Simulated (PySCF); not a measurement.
## Computed properties of Ge(H)(F)2(Me) (CH₄F₂Ge), SMILES [CH3][GeH]([F])[F]

CH4F2Ge, SMILES [CH3][GeH]([F])[F]. Geometry: B3LYP-D3(BJ)/def2-SVP. The values are those of a single conformer. All values are computed for the isolated molecule unless a solvent is named; none is compared with measurement here.

**Structure.** The optimised structure has Cs symmetry. All 18 harmonic modes at B3LYP-D3(BJ)/def2-SVP (PySCF) are real, so it is a minimum. With heavy atoms numbered as in [GeH:1]([CH3:2])([F:3])[F:4], the shortest bond between them is Ge1–F3 at 1.741 Å and the longest Ge1–C2 at 1.935 Å.

**Vibrations.** The strongest infrared lines (harmonic, unscaled, degenerate partners summed) lie at 680 cm⁻¹ (115 km/mol, H 79 %, Ge 10 %), 2174 cm⁻¹ (115 km/mol, H 99 %), 827 cm⁻¹ (69 km/mol, H 79 %, C 16 %). The softest mode is at 77 cm⁻¹ and the zero-point energy is 30.7 kcal/mol.

**Electronic structure.** M06-2X/def2-TZVP (PySCF) places the frontier levels at -10.78 and 1.41 eV, a gap of 12.19 eV, and gives a dipole moment of 3.28 D and a mean polarisability of 38.4 bohr³. PBE/def2-TZVP (PySCF) at the same geometry gives -7.96 and -0.43 eV, so its gap is 4.66 eV narrower. An orbital gap is neither the optical nor the fundamental gap.

**Excitations.** TDDFT-ωB97X/def2-SVPD (PySCF) has S1 at 8.56 eV (145 nm, f = 0.003, weak); the most intense of the 10 singlets computed lies at 9.85 eV (f = 0.32). T1 (TDA) is at 8.21 eV. TDDFT-PBE/def2-SVPD (PySCF) puts S1 at 7.66 eV. No vertical singlet excitation falls in the visible range (under 3.1 eV).

**NMR.** GIAO shifts at PBE0/pcSseg-1 (PySCF) (non-relativistic, atoms alike by connectivity averaged): ¹³C at 4.5 ppm against TMS; ¹H from 1.1 to 6.2 ppm against TMS; ¹⁹F at -170.3 ppm against CFCl3.
